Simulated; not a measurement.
C5H8O2, SMILES `C=CC(=O)OCC`. The species carries charge 0 and has multiplicity 1. The geometry is a stationary point of PBE0-D4/def2-TZVP. It is one conformer, not always the lowest.

```xyz
15

C    -1.960   -1.395    1.198
C    -2.222   -0.433    0.324
C    -1.194    0.369   -0.370
O    -1.459    1.237   -1.163
O     0.056    0.034   -0.029
C     1.094    0.780   -0.673
C     2.412    0.265   -0.162
H    -0.941   -1.653    1.460
H    -2.759   -1.950    1.676
H    -3.236   -0.165    0.053
H     0.997    0.657   -1.755
H     0.955    1.841   -0.452
H     2.534   -0.795   -0.392
H     2.492    0.396    0.919
H     3.230    0.814   -0.634
```

Question: What is the dipole moment at r2SCAN/def2-TZVPP? (Estimate.)

Answer: Computed: 2.38 D, with components (1.30, -1.46, 1.35) D in this frame, pointing from negative to positive charge.

Question: And with PBE, B3LYP, ωB97M-V? (An estimate is asked.)

Answer: The calculation gave: PBE 2.28 D, B3LYP 2.37 D, ωB97M-V 2.37 D.

Question: Give the Mulliken charges with r2SCAN, B3LYP, ωB97M-V in def2-TZVPP. (Estimate.)

Answer: the program gave:
| atom | r2SCAN | B3LYP | ωB97M-V |
| --- | --- | --- | --- |
| C1 | -0.13 | -0.18 | -0.16 |
| C2 | -0.18 | -0.17 | -0.17 |
| C3 | 0.41 | 0.35 | 0.38 |
| O4 | -0.36 | -0.33 | -0.34 |
| O5 | -0.26 | -0.27 | -0.26 |
| C6 | 0.11 | 0.03 | -0.04 |
| C7 | -0.13 | -0.23 | -0.29 |
| H8 | 0.09 | 0.12 | 0.12 |
| H9 | 0.09 | 0.12 | 0.12 |
| H10 | 0.10 | 0.13 | 0.12 |
| H11 | 0.05 | 0.09 | 0.12 |
| H12 | 0.05 | 0.09 | 0.12 |
| H13 | 0.05 | 0.08 | 0.10 |
| H14 | 0.05 | 0.08 | 0.10 |
| H15 | 0.04 | 0.08 | 0.10 |

B3LYP here is the variant with VWN-RPA as its local correlation; programs differ in this.

Wall-clock times of runs on this molecule (15 atoms): PBE0-D4/def2-TZVPP single point, 14 s; wB97M-V/def2-TZVPP single point, 21 s; PBE0-D4/def2-TZVP relaxation, 29 s. They ran on one NVIDIA H100 GPU, with 2 threads of AMD EPYC 7R13. The hosts and some GPUs were shared, so the times are rough. The program was a development build.
